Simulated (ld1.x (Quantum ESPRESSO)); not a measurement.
# Po (Z = 84), TM: configuration errors across variants

| Property | Result |
| --- | --- |
| Element | Po (Z = 84) |
| Generator | ld1.x (Quantum ESPRESSO) 7.5 |
| Type | norm-conserving Troullier–Martins (Kleinman–Bylander form) |
| Functional | PBE |
| Relativity | fully relativistic |
| Frozen core | [Kr] 4d10 4f14 |
| Valence charge | 24 |
| Reference configuration | 5s2 5p6 5d10 6s1.5 6p4.5 |
| Partial waves | 5s (bound): rc 1.30 bohr; 5d (bound): rc 1.95 bohr; 5p (bound): rc 1.50 bohr |
| Local potential | the p channel |
| Core correction | none |

Open shells are filled in proportion to 2j + 1 (rel_dist='average').

Occupied shells without a wave of their own: 6p, 6s. They enter only through the test configuration that unscreens the potential.

All-electron excitation energies from the reference (eV): (1) 5s2 5p6 5d10 6s2 6p4 -5.546; (2) 5s2 5p6 5d10 6s2 6p3 3.840; (3) 5s2 5p6 5d10 6s2 6p2 21.037; (4) 5s2 5p6 5d9 6s2 6p5 23.408; (5) 5s2 5p6 5d10 6s2 6p0 81.668; (6) 5s2 5p6 5d10 6s1 6p4 15.705; (7) 5s2 5p6 5d10 6s0 6p6 17.096.

For the base: The 6p, 6s levels have no wave, so the channel is fitted at the deeper level alone: the likely source of the large errors.

On the changes marked as counting shells twice: ld1.x takes every shell without a wave as core, so the model core holds the marked electrons as well and exchange and correlation see them twice. This cancels in the reference configuration, but the file is broken for other ones, and its errors say nothing about a proper core correction.

The file “base” misses its own reference levels by 18.8 eV. The file “core correction a·sin(br)/r model core inside 0.54 bohr (6p, 6s counted twice)” misses its own reference levels by 18.8 eV. The file “core correction a·sin(br)/r model core inside 0.62 bohr (6p, 6s counted twice)” misses its own reference levels by 18.8 eV. The file “core correction a·sin(br)/r model core inside 0.78 bohr (6p, 6s counted twice)” misses its own reference levels by 18.8 eV. The file “core correction a·sin(br)/r model core inside 0.88 bohr (6p, 6s counted twice)” misses its own reference levels by 18.8 eV. The file “core correction a·sin(br)/r model core inside 1.16 bohr (6p, 6s counted twice)” misses its own reference levels by 18.8 eV. The file “core correction full core density, not smoothed (it rises at the typed radius of 1.32 bohr, so ld1.x skipped the fit) (6p, 6s counted twice)” misses its own reference levels by 18.8 eV. The file “core correction full core density, not smoothed (it rises at the typed radius of 1.40 bohr, so ld1.x skipped the fit) (6p, 6s counted twice)” misses its own reference levels by 18.8 eV. The file “core correction full core density, not smoothed (it rises at the typed radius of 1.60 bohr, so ld1.x skipped the fit) (6p, 6s counted twice)” misses its own reference levels by 18.8 eV.

Errors AE − PS in meV (a dash: test not solved or not reliable):

```csv
change,(1),(2),(3),(4),(5),(6),(7),bound ghosts
base,-1172,-2637,-4751,-86,-11024,-30,+3806,not determined
"core correction a·sin(br)/r model core inside 0.54 bohr (6p, 6s counted twice)",-1173,-2752,-5212,-121,-12978,-114,+3787,not determined
"core correction a·sin(br)/r model core inside 0.62 bohr (6p, 6s counted twice)",-1173,-2752,-5212,-121,-12977,-114,+3787,not determined
"core correction a·sin(br)/r model core inside 0.78 bohr (6p, 6s counted twice)",-1173,-2752,-5211,-120,-12975,-114,+3787,not determined
"core correction a·sin(br)/r model core inside 0.88 bohr (6p, 6s counted twice)",-1173,-2752,-5211,-120,-12973,-114,+3788,not determined
"core correction a·sin(br)/r model core inside 1.16 bohr (6p, 6s counted twice)",-1173,-2752,-5210,-121,-12966,-114,+3788,not determined
"core correction full core density, not smoothed (it rises at the typed radius of 1.32 bohr, so ld1.x skipped the fit) (6p, 6s counted twice)",-1173,-2752,-5212,-121,-12978,-114,+3787,not determined
"core correction full core density, not smoothed (it rises at the typed radius of 1.40 bohr, so ld1.x skipped the fit) (6p, 6s counted twice)",-1173,-2752,-5212,-121,-12978,-114,+3787,not determined
"core correction full core density, not smoothed (it rises at the typed radius of 1.60 bohr, so ld1.x skipped the fit) (6p, 6s counted twice)",-1173,-2752,-5212,-121,-12978,-114,+3787,not determined
```

Q: Give the same row for: core correction a·sin(br)/r model core inside 1.04 bohr (6p, 6s counted twice).

A: -1172, -2752, -5210, -122, -12969, -114, +3788; bound ghosts: not determined. ld1.x takes every shell without a wave as core, so the model core holds the 6p, 6s electrons as well and exchange and correlation see them twice. This cancels in the reference configuration, but the file is broken for other ones, and its errors say nothing about a proper core correction.

Time and hardware: 10 timed runs behind this needed 3.6 to 6 s of wall time each (median 3.8 s), on one thread (processor not recorded).
